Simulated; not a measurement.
Question: The mean radii <r> (bohr) of the occupied orbitals of an atom or ion are listed with their occupations. Method: Dirac Kohn-Sham, exchange-only LDA, spin-unpolarised, spherical densities, finite nucleus; Fermi nuclear charge, rms radius of each element as measured or else 0.836 A^(1/3) + 0.57 fm; computed with a radial shooting solver on a logarithmic mesh with Libxc functionals.

orbital  occ.      <r>
1s1/2       2  0.01221
2s1/2       2  0.05035
2p1/2       2  0.04026
2p3/2       4  0.05149
3s1/2       2   0.1316
3p1/2       2   0.1229
3p3/2       4   0.1430
3d3/2       4   0.1227
3d5/2       6   0.1285
4s1/2       2   0.2841
4p1/2       2   0.2810
4p3/2       4   0.3196
4d3/2       4   0.3134
4d5/2       6   0.3245
4f5/2       6   0.3077
4f7/2       8   0.3130
5s1/2       2   0.5784
5p1/2       2   0.5959
5p3/2       4   0.6776
5d3/2       4   0.7428
5d5/2       6   0.7710
6s1/2       2    1.282
6p1/2       2    1.433
6p3/2       4    1.727
5f5/2       6    1.149
7s1/2       2    3.956
5f7/2       5    1.206

Name the element and its charge. Open shells, if any, fill j = l - 1/2 first.

Answer: Z = 99, einsteinium, charge 0: Es in [Rn] 5f11 7s2. The 1s radius gives Z: for a bare nucleus <r> = (2 gamma + 1)/(2Z) with gamma = sqrt(1 - (Z/c)^2), 0.01203 bohr for Z = 99, and screening makes it slightly larger (0.01221 here). The occupations add up to 99, and the charge is Z minus that.

Timing: the calculation behind this needed 0.22 s (wall time) on one thread (processor not recorded).
